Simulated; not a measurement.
Someone proposes this structure and relaxes it. Al2(mu-H)2(OH)4 (intended: two hydrogens bridging the Al atoms, two OH groups on each Al), every atom displaced at random, sigma 0.30 A.

```xyz
12

Al     1.3368    -0.5094     0.1550
Al    -1.5377     0.4194     0.3591
H      0.5280     0.9105    -0.3284
O      2.0012    -0.0413     1.0884
H      2.4135     0.3356     2.3643
O      1.8036    -0.2966    -1.4205
H      1.8185    -0.2357    -2.3327
H      0.2317    -1.5617    -0.0230
O     -2.3289    -0.1336     1.5509
H     -2.2639    -0.2672     2.3754
O     -1.6588     0.5295    -1.6235
H     -2.3440     0.8505    -2.1650
```
Charge 0, spin multiplicity 1.

Method: PBE0-D3(BJ)/def2-TZVP, restricted as run.

After 21 energy evaluations the energy has fallen by 326.8 kcal/mol and it settles into the intended doubly hydrogen-bridged structure. Against the start: Newly counted as bonds: Al1–Al2 (3.03 → 2.56 Å), Al2–H3 (2.23 → 1.73 Å), Al2–H8 (2.68 → 1.75 Å), O4–H5 (1.39 → 0.95 Å). The end point (Ci): minimum.

Final geometry:
```xyz
12

Al     1.2681    -0.1644     0.0690
Al    -1.2683     0.1646    -0.0689
H      0.1369     1.1641     0.0369
O      1.8495    -0.3408     1.6457
H      2.7684    -0.2553     1.8897
O      2.2606    -0.1866    -1.2967
H      1.9632    -0.0318    -2.1907
H     -0.1371    -1.1638    -0.0367
O     -2.2607     0.1869     1.2968
H     -1.9629     0.0330     2.1909
O     -1.8496     0.3409    -1.6457
H     -2.7681     0.2532    -1.8904
```

Bonds are judged by distance (1.2 times the sum of covalent radii, 1.32 for bridging hydrogen, 1.5 where pieces are held stiffly; atoms across a flat four-ring of two O, N, S or halogen bridges, and doubly bridged s-block atoms, are not joined).
